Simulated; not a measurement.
cis-MnBr(CO)4(phosphinine) (C9H5BrMnO4P), relaxed as a singlet with RKS PBE-D4/def2-SVP, starting from the GFN2-xTB geometry. Force threshold 0.03 eV/Å.

The restricted singlet is unstable towards broken spin symmetry in Hartree–Fock (as tested in another run); at PBE-D4/def2-SVP this wasn't settled.

Start:

```xyz
21

Br   -2.092    2.301    0.125
C     2.082    1.577    0.831
C     0.813   -1.682    0.272
C     0.456   -2.948   -0.152
C    -0.653   -3.211   -0.941
C    -1.525   -2.226   -1.380
C    -1.393   -0.882   -1.085
C     0.486    3.614    1.050
C    -0.171    1.486    2.231
C     0.550    2.432   -1.173
Mn    0.347    1.899    0.546
O     3.194    1.385    1.022
O     0.544    4.706    1.374
O    -0.566    1.280    3.278
O     0.598    2.815   -2.244
P    -0.099   -0.279   -0.128
H     1.696   -1.554    0.888
H     1.079   -3.779    0.151
H    -0.849   -4.235   -1.225
H    -2.368   -2.524   -1.989
H    -2.128   -0.175   -1.449
```

```
         step   energy (eV)  largest force component (eV/Å)  SCF passes
            1  -128193.7855                           2.150          39
            2  -128193.9823                           0.724          32
            3  -128194.0052                           0.346          25
            4  -128194.0123                           0.172          24
            5  -128194.0155                           0.070          24
            6  -128194.0173                           0.076          24
            7  -128194.0184                           0.054          24
            8  -128194.0193                           0.058          23
            9  -128194.0205                           0.097          23
           10  -128194.0213                           0.080          23
11 (rejected)  -128194.0210                           0.089          22
           12  -128194.0222                           0.058          23
           13  -128194.0227                           0.038          23
           14  -128194.0230                           0.030          24
           15  -128194.0231                           0.021          26
```

Force components are those of the run's own axes.

End:

```tsv
atom	x (Å)	y (Å)	z (Å)
Br1	-2.054	2.503	-0.138
C2	1.964	1.460	1.028
C3	0.968	-1.585	0.058
C4	0.620	-2.873	-0.371
C5	-0.616	-3.195	-0.958
C6	-1.634	-2.248	-1.173
C7	-1.532	-0.895	-0.830
C8	0.523	3.655	1.028
C9	-0.461	1.527	2.188
C10	0.725	2.309	-1.205
Mn11	0.308	1.915	0.552
O12	3.044	1.148	1.337
O13	0.662	4.763	1.331
O14	-0.960	1.294	3.203
O15	0.963	2.563	-2.306
P16	-0.112	-0.238	-0.089
H17	1.958	-1.406	0.507
H18	1.362	-3.678	-0.240
H19	-0.795	-4.237	-1.265
H20	-2.573	-2.589	-1.642
H21	-2.359	-0.192	-1.015
```

By distances, no bond broke or formed. The bond that changes most is Mn11–P16, from 2.32 to 2.29 Å (atoms count from 1).

No frequencies were taken in this run, so the end may be a saddle point.

Hardware: 2 threads of AMD EPYC 7R13 on a shared host and a share (18 GiB) of an NVIDIA H100 80GB HBM3. Wall time 39 s, peak host memory 0.96 GiB.
